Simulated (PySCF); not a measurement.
Several orderings of computed values.

All species are isolated and taken at one optimised geometry, non-relativistic unless stated. Electronic properties by PySCF.

Dipoles, sizes and rotational constants follow the conformer. The torsions of the flexible species, by atom-mapped SMILES:
- `[SH:1][CH2:2][c:3]1[cH:4][cH:5][cH:6][cH:7][cH:8]1`: S1–C2–C3–C4 -81°, H–S1–C2–C3 -56°
- `[CH3:1][O:2][CH:3]1[CH2:4][CH2:5]1`: C1–O2–C3–C4 153°
- `[F:1][C:2]([F:3])([F:4])[SiH2:5][SH:6]`: F1–C2–Si5–S6 -75°, H–S6–Si5–C2 -17°
- `[CH2:1]=[CH:2][Si@H:3]([PH2:4])[CH:5]1[CH2:6][CH2:7]1`: C1–C2–Si3–P4 -128°, C2–Si3–C5–C6 -26°, H–P4–Si3–C2 169°, H–P4–Si3–C2 76°
- `[CH3:1][S:2][CH:3]=[C:4]1[CH:5]=[CH:6][CH:7]=[CH:8]1`: C1–S2–C3–C4 180°
- `[OH:1][CH:2]1[CH2:3][CH2:4][CH2:5]1`: H–O1–C2–C3 68°
- `[CH3:1][c:2]1[cH:3][cH:4][c:5]([SH:6])[cH:7][cH:8]1`: H–S6–C5–C4 0°
- `[CH:1]#[C:2][C:3]1([CH:4]=[CH2:5])[CH2:6][S:7][CH2:8]1`: C2–C3–C4–C5 -93°
- `[CH2:1]=[CH:2][Si:3]1([PH2:4])[CH2:5][CH2:6][CH2:7]1`: C1–C2–Si3–P4 1°, H–P4–Si3–C2 -48°, H–P4–Si3–C2 45°
- `[CH3:1]/[CH:2]=[CH:3]/[O:4][CH3:5]`: C2–C3–O4–C5 0°

Question: Rank by lowest singlet excitation, lowest first (TDDFT CAM-B3LYP/def2-SVPD at GFN2-xTB geometries).
A. `CSC=C1C=CC=C1`
B. `[SiH2](C(F)(F)F)S`
C. `P[Si@@H](C=C)C1CC1`
D. `SCc1ccccc1`
E. `OC1CCC1`
F. `c1(S)ccc(C)cc1`
G. `C1CCSSC1`
H. `COC1CC1`

Answer: A (3.44 eV), G (4.38 eV), F (4.92 eV), D (5.28 eV), B (5.94 eV), C (6.23 eV), E (6.80 eV), H (7.17 eV).

Question: By how much do the two ends of that ranking differ?

Answer: By 3.73 eV, between `COC1CC1` and `CSC=C1C=CC=C1`.

Question: Rank by dipole moment, lowest first (CAM-B3LYP/def2-SVPD at GFN2-xTB geometries).
A. `P[Si@H](C1CC1)C=C`
B. `CSC=C1C=CC=C1`
C. `C#CC1(C=C)CSC1`
D. `Cc1ccc(S)cc1`
E. `COC1CC1`

Answer: A (1.01 D), E (1.31 D), D (1.56 D), C (1.72 D), B (2.85 D).

Question: Rank by smallest rotational constant, highest first (GFN2-xTB).
A. `CSC=C1C=CC=C1`
B. `C1CSSCC1`
C. `C=C[Si@H](P)C1CC1`
D. `COC1CC1`
E. `C/C=C/OC`
F. `C1(CCC1)O`
G. `C#CC1(C=C)CSC1`
H. `C=C[Si]1(P)CCC1`

Answer: F (3.518 GHz), D (3.122 GHz), E (2.337 GHz), B (1.603 GHz), G (1.128 GHz), H (1.004 GHz), C (0.866 GHz), A (0.766 GHz).

Question: By how much do the two ends of that ranking differ?

Answer: By 2.752 GHz, between `OC1CCC1` and `CSC=C1C=CC=C1`.

Question: Rank by static isotropic polarisability, lowest first (CAM-B3LYP/def2-SVPD at GFN2-xTB geometries).
A. `SCc1ccccc1`
B. `C=C[Si@H](P)C1CC1`
C. `C#CC1(C=C)CSC1`
D. `C1CCSSC1`
E. `C/C=C/OC`
F. `C1(=CSC)C=CC=C1`

Answer: E (55.5 au), D (85.0 au), C (96.1 au), A (100.5 au), B (111.0 au), F (113.7 au).

Question: By how much do the two ends of that ranking differ?

Answer: By 58.2 au, between `CSC=C1C=CC=C1` and `C/C=C/OC`.

Question: Rank by HOMO–LUMO gap, lowest first (CAM-B3LYP/def2-SVPD at GFN2-xTB geometries).
A. `C1CCSSC1`
B. `FC(F)(F)[SiH2]S`
C. `C=C[Si@H](P)C1CC1`
D. `C#CC1(C=C)CSC1`
E. `OC1CCC1`
F. `COC1CC1`

Answer: A (8.12 eV), D (8.53 eV), C (9.11 eV), B (9.55 eV), F (10.18 eV), E (10.32 eV).

Question: By how much do the two ends of that ranking differ?

Answer: By 2.20 eV, between `OC1CCC1` and `C1CCSSC1`.

Question: Rank by lowest triplet excitation (Tamm–Dancoff), lowest first (TDA CAM-B3LYP/def2-SVPD at GFN2-xTB geometries).
A. `FC(F)(F)[SiH2]S`
B. `OC1CCC1`
C. `C#CC1(C=C)CSC1`
D. `C=C[Si@H](P)C1CC1`
E. `C1CCSSC1`
F. `CSC=C1C=CC=C1`

Answer: F (2.34 eV), E (3.74 eV), C (4.12 eV), D (4.35 eV), A (5.49 eV), B (6.53 eV).

Question: Give the two extremes of that set in kJ/mol.

Answer: `CSC=C1C=CC=C1`: 226 kJ/mol; `OC1CCC1`: 630 kJ/mol.

Run times: 11 timed runs behind this (TDDFT CAM-B3LYP/def2-SVPD; inputs of 9 to 18 atoms) took 15 s to 1.8 min of wall time each (median 52 s), on one thread of Arm Neoverse N1 or Arm Neoverse V1 (where recorded). Some hosts were shared with other jobs.
